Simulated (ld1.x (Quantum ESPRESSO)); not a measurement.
tin: ultrasoft pseudisation with PBEsol, scalar-relativistic reference atom.

The input file (ld1.x (Quantum ESPRESSO) 7.5):

```
&input
   title='Sn', zed=50., rel=1, dft='PBESOL', iswitch=3,
   config='[Kr] 4d10 5s2 5p2',
   nld=2, rlderiv=2.00, eminld=-3.0, emaxld=5.0, deld=0.02
 /
 &inputp
   pseudotype=3, tm=.true., lloc=-1, rcloc=1.55,
   nlcc=.false.,
   which_augfun='PSQ', rmatch_augfun_nc=.true.,
   file_pseudopw='Sn.UPF', file_wfcaegen='ae.wfc', file_wfcncgen='nc.wfc', file_beta='beta', file_chi='chi', file_wfcusgen='us.wfc'
 /
4
5S  1  0   2.00   0.00  1.35  1.85  0.0
5S  1  0   0.00  -0.20  1.35  1.85  0.0
5P  2  1   2.00   0.00  1.75  1.85  0.0
5P  2  1   0.00   3.95  1.75  1.85  0.0
 &test
   configts(1)='5s2 5p2'
 /
```

Command:

```bash
ld1.x < Sn.in > Sn.out
```

Resulting log (shortened: banner, matrices, multipoles, cross overlaps and the repeated all-electron block are left out):

```
[... start of the log left out ...]
     s(3P/3P) =  1.000000  <r> =   0.3379  <r2> =    0.1325  r(max) =   0.3013
     s(4S/4S) =  1.000000  <r> =   0.8185  <r2> =    0.7584  r(max) =   0.7412
     s(4P/4P) =  1.000000  <r> =   0.8860  <r2> =    0.8974  r(max) =   0.7890
     s(3D/3D) =  1.000000  <r> =   0.3147  <r2> =    0.1176  r(max) =   0.2498
     s(4D/4D) =  1.000000  <r> =   1.1000  <r2> =    1.4412  r(max) =   0.8829
     s(5S/5S) =  1.000000  <r> =   2.3928  <r2> =    6.5456  r(max) =   2.0147
     s(5P/5P) =  1.000000  <r> =   3.2290  <r2> =   12.2211  r(max) =   2.5548

     ------------------------ End of All-electron run ------------------------

     --------------------- Generating US pseudopotential ---------------------

      Generating local potential from pseudized AE potential:
      Matching radius rcloc =   1.5500

      Local pseudo, rcloc= 1.550 Estimated cut-off energy=    10.44 Ry
      Wfc-us  5S rcutus= 1.846  Estimated cut-off energy=    12.56 Ry
      Wfc-us  5S rcutus= 1.846  Estimated cut-off energy=    13.26 Ry
      Wfc-us  5P rcutus= 1.846  Estimated cut-off energy=    20.34 Ry
      Wfc-us  5P rcutus= 1.846  Estimated cut-off energy=    26.45 Ry

     Q pseudized with Bessel functions
     Expected ecutrho=     110.1335 due to l1=  0   l2=  1

       Warning: n=2, l=1 expected 0 nodes, found 1
       Setting wfc to zero for this iteration
       (This warning will only be printed once per wavefunction)

       Zero norm: self consistency problem; state:  2 (l=  1, j=0.0)

 %%%%%%%%%%%%%%%%%%%%%%%%%%%%%%%%%%%%%%%%%%%%%%%%%%%%%%%%%%%%%%%%%%%%%%%%%%%%%%
     Error in routine chargeps (1):
     negative rho
 %%%%%%%%%%%%%%%%%%%%%%%%%%%%%%%%%%%%%%%%%%%%%%%%%%%%%%%%%%%%%%%%%%%%%%%%%%%%%%

     stopping ...
```

The run stopped because the pseudo-density turned negative during the self-consistent test, most likely because a state had been found with a wrong node count and its wave set to zero before.

The run took about 0.16 s on one core of a shared server CPU.
